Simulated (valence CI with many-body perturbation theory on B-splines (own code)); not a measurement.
## Energy levels of Es67+

Level of theory: configuration interaction combined with many-body perturbation theory (CI+MBPT): four valence electrons over a frozen Dirac-Fock core [Ar] 3d10, a basis of 11 s, 11 p, 10 d, 8 f, 5 g, 2 h functions for each j, with the one-electron correlation potential Σ1 (screened to all orders), the two-electron term Σ2, the three-electron term Σ3, Breit, model QED; selected single and double excitations, second order for the rest, scaled by the run's own slope (own B-spline code, finite nucleus).

The last digits are not significant, and no measured levels were compared; by estimate large intervals hold to a few tenths of a per cent, small ones and those within an open d or f shell to about a per cent. Among the levels kept, up to 540 cm⁻¹ of a level comes from second order outside the variational space, and about a tenth of that is noise between levels of different J, which matters for small intervals.

Levels 46 to 90 of 173, with energies above the lowest level, (4s^2 4p1/2^2) J=0. "Leading %" is the weight of the configuration and term that name the level; weights of strongly mixed levels are sums over their largest components and can fall short. In the jj column 3d3/2^4 stands for four electrons in 3d with j = 3/2. Lifetimes count E1, E2, E3, M1 and M2 decay at the calculated energies, and are blank where another channel may lead or the interval is too uncertain; long ones can be off by a factor of two.

```
No.  Configuration  Term  J  E (× 10³ cm⁻¹)  Leading %  Lifetime                   Leading jj      g
 46      4s.4p2.4d    3D  3           10943         27   96.8 fs  4s 4p1/2 4p3/2 4d3/2 (98 %)  1.161
 47      4s.4p2.4d    3P  1           10952         21   95.0 fs  4s 4p1/2 4p3/2 4d3/2 (98 %)  1.283
 48      4s.4p2.4d    3D  2           10967         30   76.5 fs  4s 4p1/2 4p3/2 4d3/2 (95 %)  1.354
 49      4s.4p2.4d    3D  1           10979         39   98.6 fs  4s 4p1/2 4p3/2 4d3/2 (99 %)  1.171
 50      4s.4p2.4d    3G  3           10982         32    101 fs  4s 4p1/2 4p3/2 4d3/2 (98 %)  1.043
 51      4s.4p2.4d    3D  1           11138         40   50.3 fs  4s 4p1/2 4p3/2 4d3/2 (97 %)  0.992
 52      4s.4p2.4d    3F  2           11162         32   50.4 fs  4s 4p1/2 4p3/2 4d3/2 (90 %)  0.993
 53      4s.4p2.4d    3P  0           11173         70   56.5 fs  4s 4p1/2 4p3/2 4d3/2 (84 %)       
 54      4s.4p2.4d    5D  4           11396         46   22.8 ps  4s 4p1/2 4p3/2 4d5/2 (99 %)  1.383
 55      4s.4p2.4d    3G  5           11523         63   26.6 ps  4s 4p1/2 4p3/2 4d5/2 (99 %)  1.262
 56      4s.4p2.4d    3P  2           11530         36    518 fs  4s 4p1/2 4p3/2 4d5/2 (98 %)  1.371
 57      4s.4p2.4d    3F  3           11596         41    589 fs  4s 4p1/2 4p3/2 4d5/2 (97 %)  1.279
 58      4s.4p2.4d    3D  3           11648         62    407 fs  4s 4p1/2 4p3/2 4d5/2 (98 %)  1.298
 59      4s.4p2.4d    3P  1           11660         35    648 fs  4s 4p1/2 4p3/2 4d5/2 (96 %)  1.159
 60        4s2.4d2    3F  2           11673         29   85.5 fs  4s 4p1/2 4p3/2 4d5/2 (50 %)  0.956
 61      4s.4p2.4d    1G  4           11679         39    593 fs  4s 4p1/2 4p3/2 4d5/2 (96 %)  1.158
 62        4s2.4d2    3F  2           11708         35   65.5 fs  4s 4p1/2 4p3/2 4d5/2 (46 %)  0.936
 63      4s.4p2.4d    3D  3           11733         42    125 fs  4s 4p1/2 4p3/2 4d5/2 (98 %)  1.235
 64      4s.4p2.4d    3F  4           11755         56    188 fs  4s 4p1/2 4p3/2 4d5/2 (94 %)  1.171
 65      4s.4p2.4d    3D  1           11769         39    260 fs  4s 4p1/2 4p3/2 4d5/2 (96 %)  0.924
 66        4s2.4d2    3P  0           11801         55   43.2 fs          4s^2 4d3/2^2 (87 %)       
 67      4s.4p2.4d    3S  1           11842         29    242 fs  4s 4p1/2 4p3/2 4d5/2 (97 %)  1.332
 68      4s.4p2.4d    3P  0           11849         46    238 fs  4s 4p1/2 4p3/2 4d5/2 (90 %)       
 69      4s.4p2.4d    3D  2           11858         40    149 fs  4s 4p1/2 4p3/2 4d5/2 (95 %)  1.161
 70      4s.4p2.4d    1F  3           11872         45    140 fs  4s 4p1/2 4p3/2 4d5/2 (95 %)  1.063
 71      4s.4p2.4d    3P  2           11894         43    113 fs  4s 4p1/2 4p3/2 4d5/2 (95 %)  1.180
 72         4p3.4d   3D°  2           12287         29    332 fs   4p1/2^2 4p3/2 4d3/2 (92 %)  1.027
 73         4p3.4d   3P°  0           12330         61    274 fs   4p1/2^2 4p3/2 4d3/2 (93 %)       
 74        4s2.4d2    3F  3           12352         62    116 fs      4s^2 4d3/2 4d5/2 (62 %)  1.045
 75         4p3.4d   3D°  1           12362         34    224 fs   4p1/2^2 4p3/2 4d3/2 (96 %)  1.083
 76        4s2.4d2    1G  4           12367         44    124 fs      4s^2 4d3/2 4d5/2 (56 %)  1.038
 77         4p3.4d   3F°  3           12374         27    175 fs   4p1/2^2 4p3/2 4d3/2 (95 %)  1.072
 78        4s2.4d2    3P  2           12416         32   96.9 fs      4s^2 4d3/2 4d5/2 (67 %)  1.071
 79        4s2.4d2    3P  1           12463         93   74.3 fs      4s^2 4d3/2 4d5/2 (93 %)  1.478
 80        4s2.4d2    3F  3           12481         32    168 fs      4s^2 4p3/2 4f5/2 (64 %)  1.007
 81      4s2.4p.4f    3D  2           12508         35    231 fs      4s^2 4p3/2 4f5/2 (72 %)  0.990
 82      4s2.4p.4f    3D  1           12517         98    987 fs      4s^2 4p3/2 4f5/2 (98 %)  0.504
 83      4s2.4p.4f    3G  4           12584         35    202 fs      4s^2 4p3/2 4f5/2 (47 %)  1.099
 84         4s.4p3   3P°  2           12689         50    147 fs            4s 4p3/2^3 (98 %)  1.462
 85      4s.4p.4d2   5G°  2           12694         54    260 fs      4s 4p1/2 4d3/2^2 (96 %)  0.532
 86      4s2.4p.4f    3G  5           12697         98   1.53 ps      4s^2 4p3/2 4f7/2 (98 %)  1.192
 87      4s2.4p.4f    3D  3           12700         42   1.66 ps      4s^2 4p3/2 4f7/2 (97 %)  1.150
 88      4s2.4p.4f    1G  4           12715         42    665 fs      4s^2 4p3/2 4f7/2 (69 %)  1.130
 89      4s2.4p.4f    1D  2           12795         55   1.32 ps      4s^2 4p3/2 4f7/2 (93 %)  1.057
 90      4s.4p.4d2   5G°  3           12809         24    255 fs      4s 4p1/2 4d3/2^2 (96 %)  0.983
```

Where two levels of one J and parity lie close, their mixing, g and order are uncertain.

Timing: the run behind this took 2.6 min on one thread of Arm Neoverse V2. The host was shared with other jobs, which can slow a run.
